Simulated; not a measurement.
# Abstraction of Br: CHBrI2 + C2HF2 → CHI2 + C2HBrF2

Species: CHBrI2 (bromodiiodomethane) `BrC(I)I`, singlet; C2HF2 `F/[C]=C\F`, doublet; CHI2 `I[CH]I`, doublet; C2HBrF2 `F/C=C(\F)Br`, singlet. A radical takes Br: the energy is the difference in strength between two C–Br bonds in different surroundings.

Shapes, held fixed at every level: PBE0-D4/def2-TZVP. Programs: an electronic-structure code. Electronic energies: no zero-point or thermal term.

**Question.** Estimate ΔE of this reaction.

**Answer.** B2PLYP/def2-TZVPP gives ΔE = -95.2 kJ/mol; the levels span -97.8 to -84.1. The median of the levels is -95.3. No measured value is set beside it here. Spin contamination: C2HF2 (⟨S²⟩ up to 0.94), CHI2 (⟨S²⟩ up to 0.78). Open shells run unrestricted. For atoms past krypton def2 sets carry core potentials with scalar relativity. Relativity is left out for Br. Outer-core shells of Br, I are correlated, in sets that cover them unevenly. Core time is wall time times threads, on shared x86 and Arm servers, and rough.

| level | kind | ΔE (kJ/mol) | core time (sum over the molecules) |
| --- | --- | --- | --- |
| HF/def2-TZVPP | Hartree–Fock | -84.1 | – |
| r2SCAN-D4/def2-TZVPP | meta-GGA | -97.8 | 91 s |
| B3LYP-D4/def2-TZVPP | global hybrid | -93.4 | 71 s |
| PBE0-D4/def2-TZVPP | global hybrid | -96.1 | 53 s |
| wB97M-V/def2-TZVPP | range-separated hybrid | -95.3 | 3.3 min |
| wB97X-V/def2-TZVPP | range-separated hybrid | -96.9 | 2.3 min |
| B2PLYP/def2-TZVPP | double hybrid | -95.2 | 1.7 min |

Timing: 31 timed runs behind this (inputs of 4 to 6 atoms) took 2.6 s to 4.8 min of wall time each (median 10 s), on 2 to 4 threads (processor not recorded). For example: PBE0-D4/def2-TZVPP single point (4 runs, 4 to 6 atoms), 2.6 to 6.5 s each; PBE0-D4/def2-TZVP vibrational analysis (3 runs, 4 to 5 atoms), 53 s to 2.7 min each. This isn't a like-for-like benchmark. The program was a development build.
